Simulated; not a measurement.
Start from `C=N[SiH2]Cl` and change one element to get `C=N[SiH2]F`.

PBE0-D4/def2-TZVP geometries, multiplicity 1. Each molecule was computed in one conformer, which needn't be the lowest.

```json
{"property": "HOMO–LUMO gap (PBE0/def2-TZVPP) / eV", "`C=N[SiH2]Cl`": "6.31"}
{"property": "zero-point energy (PBE0-D4/def2-TZVP) / kJ/mol", "`C=N[SiH2]Cl`": "130.9"}
{"property": "HOMO–LUMO gap (B3LYP/def2-TZVPP) / eV", "`C=N[SiH2]Cl`": "5.84"}
{"property": "size of the dipole moment (ωB97M-V/def2-TZVPP) / D", "`C=N[SiH2]Cl`": "1.21"}
{"property": "LUMO energy (PBE/def2-TZVPP) / eV", "`C=N[SiH2]Cl`": "-2.40"}
{"property": "HOMO–LUMO gap (ωB97M-V/def2-TZVPP) / eV", "`C=N[SiH2]Cl`": "10.88"}
```

**Question.** Give the same properties after the change, and the shifts. (Best estimate.)

**Answer.** The calculation gave: 
```tsv
property	`C=N[SiH2]F`	shift
HOMO–LUMO gap (PBE0/def2-TZVPP) / eV	6.31	0.00
zero-point energy (PBE0-D4/def2-TZVP) / kJ/mol	133.8	2.9
HOMO–LUMO gap (B3LYP/def2-TZVPP) / eV	5.84	0.00
size of the dipole moment (ωB97M-V/def2-TZVPP) / D	1.25	0.04
LUMO energy (PBE/def2-TZVPP) / eV	-2.36	0.04
HOMO–LUMO gap (ωB97M-V/def2-TZVPP) / eV	10.92	0.04
```

Dipoles are sizes alone; their direction can turn.

B3LYP here is the variant with VWN-RPA as its local correlation; programs differ in this.

Positive LUMOs are unbound, so they and the gaps depend on the basis.

Wall-clock times of runs on species here (8 atoms): PBE0-D4/def2-TZVPP single point (2 runs), 2 to 3.5 s each; B97M-V/def2-TZVPP single point (2 runs), 7.5 to 12 s each; PBE0-D4/def2-TZVP relaxation (2 runs), 21 to 37 s each; PBE0-D4/def2-TZVP vibrational analysis (2 runs), 81 s to 2 min each. They ran on 2 threads of Arm Neoverse V1 or Arm Neoverse V2. The hosts were shared, so the times are rough. The program was a development build.
